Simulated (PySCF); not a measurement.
PySCF input (M06-2X/def2-TZVPD):

```python
from pyscf import gto, scf, dft

mol = gto.M(
    atom='''
    Si    0.11510909    0.00000000   -1.55811833
    C    -0.53717574    0.00000000    0.00000000
    Si    0.11510909    0.00000000    1.55811833
    ''',
    basis='def2-tzvpd',
    charge=0,
    spin=2,
    verbose=4,
)

mf = dft.UKS(mol, xc='m062x').density_fit(auxbasis='def2-universal-jkfit')
mf.grids.level = 4
mf.conv_tol = 1e-9
mf.max_cycle = 100
mf.max_memory = 1500
mf.kernel()
if not mf.converged:
    mf = mf.newton()
    mf.kernel(mf.make_rdm1())
for _ in range(2):
    mo, _, stable, _ = mf.stability(return_status=True)
    if stable:
        break
    mf.kernel(mf.make_rdm1(mo, mf.mo_occ))
mf.analyze()
```

From its output:

```
  HOMO = -0.191581829065  LUMO = -0.167479425678  gap/eV = 0.65586
cycle= 97 E= -616.848666496846  delta_E= 1.39e-06  |g|= 0.000389  |ddm|= 0.00866
  alpha nocc = 18  HOMO = -0.191595944624396  LUMO = -0.0478211421187882
  beta  nocc = 16  HOMO = -0.30755232933267  LUMO = -0.167491894206204
  HOMO = -0.191595944624  LUMO = -0.167491894206  gap/eV = 0.65590
cycle= 98 E= -616.848664642607  delta_E= 1.85e-06  |g|= 0.000443  |ddm|= 0.0119
  alpha nocc = 18  HOMO = -0.191626191580873  LUMO = -0.0480255736514985
  beta  nocc = 16  HOMO = -0.307789413978344  LUMO = -0.167355621046386
  HOMO = -0.191626191581  LUMO = -0.167355621046  gap/eV = 0.66044
cycle= 99 E= -616.848656700221  delta_E= 7.94e-06  |g|= 0.000968  |ddm|= 0.0315
  alpha nocc = 18  HOMO = -0.191639702194895  LUMO = -0.047890589992175
  beta  nocc = 16  HOMO = -0.307630325885814  LUMO = -0.167297644652376
  HOMO = -0.191639702195  LUMO = -0.167297644652  gap/eV = 0.66238
cycle= 100 E= -616.848661674757  delta_E= -4.97e-06  |g|= 0.000724  |ddm|= 0.0224
SCF not converged.
SCF energy = -616.848661674757 after 100 cycles  <S^2> = 2.0163758  2S+1 = 3.0108974
**** SCF Summaries ****
Total Energy =                        -616.848661674756841
Nuclear Repulsion Energy =              85.914579587274062
One-electron Energy =                -1024.067896003597525
Two-electron Energy =                  321.304654741566651
Two-electron Coulomb Energy =          368.362008572240995
```

Convergence was not reached.
